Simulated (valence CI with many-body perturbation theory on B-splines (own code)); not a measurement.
Values are calculated unless marked as measured or tabulated.
**Basis-set convergence for Ts CV**

Method: relativistic CI+MBPT: three valence electrons over a frozen Dirac-Fock core [Ne], radial functions for each j: 9 s, 9 p, 8 d, 6 f, 3 g, 1 h, with the one-electron correlation potential Σ1 (screened to all orders), the two-electron term Σ2, the three-electron term Σ3, Breit, model QED; selected single and double excitations, second order for the rest, scaled by the run's own slope (own B-spline code, finite nucleus).

The last digits are not significant, and no measured levels were compared; by estimate large intervals hold to a few tenths of a per cent, small ones and those within an open d or f shell to about a per cent. The start configuration was taken from a lighter ion of the sequence.

The reference run has the lowest level (3s^2 3p1/2) J=1/2 and an ionisation energy of 22239.3 eV. Its largest variational space holds 8810 state functions.

Levels are named by their leading jj configuration (3d3/2^4 stands for four electrons in 3d with j = 3/2), which in mixed levels can hold well under half, so a name can repeat and another be missing. Letters in brackets count levels of one name in rising energy.

Changed runs:
A. basis 6 s, 6 p, 5 d, 3 f, 1 g
B. basis 5 s, 5 p, 4 d, 2 f

Excitation energies of the reference run in eV, and shifts in cm⁻¹:

| Level | Reference | A | B |
| --- | --- | --- | --- |
| (3s 3p1/2^2) J=1/2 | 326.6 | -110 | -252 |
| (3s^2 3p3/2) J=3/2 | 3919.6 | +93 | -33 |
| (3s 3p1/2 3p3/2) J=3/2 [a] | 4183.2 | -112 | -724 |
| (3s 3p1/2 3p3/2) J=5/2 | 4216.6 | +268 | +65 |
| (3s 3p1/2 3p3/2) J=3/2 [b] | 4247.6 | +157 | -48 |
| (3s 3p1/2 3p3/2) J=1/2 | 4271.2 | +192 | +101 |
| (3s^2 3d3/2) J=3/2 | 4348.1 | +404 | +949 |
| (3s 3p1/2 3d3/2) J=3/2 [a] | 4552.5 | -74 | -629 |
| (3p1/2^2 3p3/2) J=3/2 | 4583.5 | +11 | -280 |
| (3s 3p1/2 3d3/2) J=5/2 | 4592.4 | +361 | +292 |
| (3s 3p1/2 3d3/2) J=1/2 | 4650.8 | +431 | +601 |
| (3s 3p1/2 3d3/2) J=3/2 [b] | 4673.7 | +408 | +942 |
| Ionisation energy (eV) | 22239.3 | -0.011 | -0.086 |

Time and hardware: 3 timed runs behind this took 7.8 to 15 s of wall time each, on one thread of Arm Neoverse V2. The hosts were shared, so the times are rough.
